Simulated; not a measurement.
Geometry (Å), basis def2-SVPD:
```xyz
3

La     0.61852     0.42643     0.44592
Br    -0.67298     1.31558    -1.71841
Br    -0.33434    -2.01006     0.99219
```

Output of a run of the program:

```
Functional definition: HF
integrals: 0.19 GiB planned
1095 factors; integrals over basis functions are off by at most 5.2e-4 eV
mean field: 0.70 GiB planned
mean field evaluation 1: about -140823.5280 eV, gradient 3.4e1 eV
mean field evaluation 2: about -140823.6195 eV, gradient 3.4e1 eV
mean field evaluation 4: about -140827.5526 eV, gradient 1.8e0 eV
mean field evaluation 8: about -140827.5841 eV, gradient 1.7e-1 eV
mean field evaluation 16: about -140823.5281 eV, gradient 3.4e1 eV
mean field -140827.58444612 eV, -5175.3182720299 hartree, gradient 2.5e-6 eV, S^2 0.000000; 0 other end points of the search recorded, 0 dependent functions left out
32 core orbitals not correlated
reference -140827.58444612 eV, -5175.3182720299 hartree; 8, 8 occupied and 77, 77 virtual orbitals, 1095 factors
densities: 0.48 GiB planned
second order -7.68266305 eV of doubles, -0.00000000 eV of singles
coupled cluster: 0.34 GiB planned
cycle   1  -8.02149649 eV  change   -3.4e-1 eV  update   8.5e-2
cycle   2  -8.16587135 eV  change   -1.4e-1 eV  update   2.6e-2
cycle   3  -8.21159287 eV  change   -4.6e-2 eV  update   1.6e-2
cycle   4  -8.20976155 eV  change    1.8e-3 eV  update   3.6e-3
cycle   5  -8.20748861 eV  change    2.3e-3 eV  update   1.3e-3
cycle   6  -8.20729420 eV  change    1.9e-4 eV  update   4.5e-4
cycle   7  -8.20742399 eV  change   -1.3e-4 eV  update   1.5e-4
cycle   8  -8.20747924 eV  change   -5.5e-5 eV  update   5.4e-5
cycle   9  -8.20747878 eV  change    4.6e-7 eV  update   1.6e-5
cycle  10  -8.20747445 eV  change    4.3e-6 eV  update   6.5e-6
cycle  11  -8.20747451 eV  change   -6.1e-8 eV  update   2.4e-6
perturbative correction -0.29166566 eV, -0.0107185152 hartree
the calculation of the forces begins
Total energy: -140836.08358629 eV, -5175.6306096701 hartree
Atom 0 at     0.618525     0.426435     0.445923 Å, force     0.376394     0.259501     0.271360 eV/Å
Atom 1 at    -0.672976     1.315585    -1.718405 Å, force    -0.220812     0.190547    -0.396740 eV/Å
Atom 2 at    -0.334336    -2.010064     0.992188 Å, force    -0.155582    -0.450047     0.125380 eV/Å
Dipole moment:     1.328013     0.915583     0.957425 e Å
```

Write an input that produces this run.

Several could match; the one computed here: 
Input:
```yaml
crystal:
  periodic: [false, false, false]
  atoms:
    - {symbol: La, position_ang: [0.61852483, 0.42643474, 0.44592255]}
    - {symbol: Br, position_ang: [-0.67297608, 1.31558469, -1.71840510]}
    - {symbol: Br, position_ang: [-0.33433579, -2.01006412, 0.99218838]}
basis:
  gaussian:
    orbitals: def2-SVPD
total_charge: 1
magnetization: {spin_polarized: false}
correlation: {method: ccsd_t, electrons: outside_noble_gas}
output: {forces: true}
```
